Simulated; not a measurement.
`CB([SiH3])Cl` + `C[O][Al]([OH])[Cl]` → `CB(Cl)Cl` + `C[O][Al]([OH])[SiH3]`  (redistribution)

Program: an electronic-structure code. Geometries: PBE0-D4/def2-TZVP. ΔE: electronic, gas phase. CBS: MP2 limit from def2 TZ/QZ plus the TZ coupled-cluster correction, frozen cores. Functionals use def2-TZVPP. B3LYP here is the variant with VWN-RPA as its local correlation; programs differ in this. One conformer a species, not always the lowest.

Q: Is it downhill or uphill in electronic energy at CCSD(T)/CBS, and by how much? (An estimate is asked.)

A: Computed: Uphill: ΔE = +43.9 kJ/mol.

Q: What do these levels give: PBE-D4, BLYP-D4, BHLYP-D4, ωB97X-V, PBE0, B3LYP, BHLYP, RPA@PBE/def2-TZVPP, HF/def2-SVP, MP2/def2-SVP, MP2/def2-TZVPP, HF/CBS(def2)? (Best estimate.)

A: Computed: PBE-D4 28.3, BLYP-D4 37.1, BHLYP-D4 47.3, ωB97X-V 40.5, PBE0 33.7, B3LYP 39.6, BHLYP 46.2, RPA@PBE/def2-TZVPP 37.5, HF/def2-SVP 43.9, MP2/def2-SVP 29.4, MP2/def2-TZVPP 42.3, HF/CBS(def2) 56.1 kJ/mol.

Q: What do rigid-rotor, harmonic-oscillator terms from PBE0-D4/def2-TZVP frequencies (298.15 K, 1 bar) make of the CCSD(T)/CBS value? (An estimate is asked.)

A: The calculation gave: ΔZPE = -0.3 kJ/mol, ΔH = +43.6 kJ/mol, ΔS = -1 J/(mol·K), ΔG = +43.9 kJ/mol. Modes under 50 cm⁻¹ make the entropy rough.

Largest T1 diagnostic among the species: 0.013.

In def2-TZVPP, CCSD(T) changes the Hartree–Fock value by −15.2 kJ/mol (the triples alone add −2.9 kJ/mol) and MP2 changes it by −13.2 kJ/mol. From BLYP to BHLYP (50 % exact exchange), in def2-TZVPP and without D4, ΔE moves by +11.0 kJ/mol.

Wall-clock times of runs on species here (7 to 12 atoms): BLYP-D4/def2-TZVPP single point (4 runs), 1.1 to 2.9 s each; CCSD(T)/def2-SVP single point (4 runs), 1.1 to 5.5 s each; wB97X-V/def2-TZVPP single point (4 runs), 4.3 to 14 s each; PBE0-D4/def2-TZVP vibrational analysis (4 runs), 52 s to 7.9 min each. They ran on 2 to 4 threads of Arm Neoverse V1 or Intel Xeon at 2.6 GHz (where recorded). Some hosts were shared with other jobs. The program was a development build.
